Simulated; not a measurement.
CH3FOSSi can be A, `O[Si]1(F)CS1`, or B, `O[Si@H]1S[C@H]1F`.

Isolated molecules relaxed with PBE0-D4/def2-TZVP; ΔE leaves out vibrations. CCSD(T)/CBS adds triple-zeta CCSD(T) − MP2 to the extrapolated MP2 energy (def2 sets, frozen cores). DFT in def2-TZVPP. B3LYP here is the variant with VWN-RPA as its local correlation; programs differ in this. One conformer a species, not always the lowest.

Task: Which is lower in electronic energy at CCSD(T)/CBS, and by how much? (An estimate is asked.)

Result: The calculation gave: A, by 55.5 kcal/mol.

Task: Give E(B) − E(A) in kcal/mol with B3LYP-D4, CCSD(T)/def2-SVP, BLYP-D4, B3LYP, LDA (SPW92), r2SCAN-D4, ωB97M-V. (Estimate.)

Result: Computed: B3LYP-D4 52.6, CCSD(T)/def2-SVP 48.9, BLYP-D4 50.3, B3LYP 52.4, LDA (SPW92) 48.7, r2SCAN-D4 53.2, ωB97M-V 53.6. None reverses the order clearly.

Task: Does the order hold for the free energy at 298.15 K (harmonic terms from PBE0-D4)? (An estimate is asked.)

Result: The calculation gave: Yes: G(B) − G(A) = +53.9 kcal/mol, for one conformer each.

Largest T1 diagnostic: 0.013.

From PBE to PBE0 (25 % exact exchange), in def2-TZVPP and without D4, E(B) − E(A) moves by +2.9 kcal/mol. At CCSD(T), def2-SVP lies −6.5 kcal/mol from the extrapolated value and def2-TZVPP −0.4 kcal/mol.

Wall-clock times of runs on species here (8 atoms): BLYP-D4/def2-TZVPP single point (2 runs), 2.9 to 3 s each; B3LYP-D4/def2-TZVPP single point (2 runs), 6 to 7 s each; wB97M-V/def2-TZVPP single point (2 runs), 16 to 17 s each; PBE0-D4/def2-TZVP vibrational analysis (2 runs), 2.7 to 3.1 min each. They ran on 2 threads of Arm Neoverse V1 or Arm Neoverse V2. The hosts were shared, and the program was a development build.
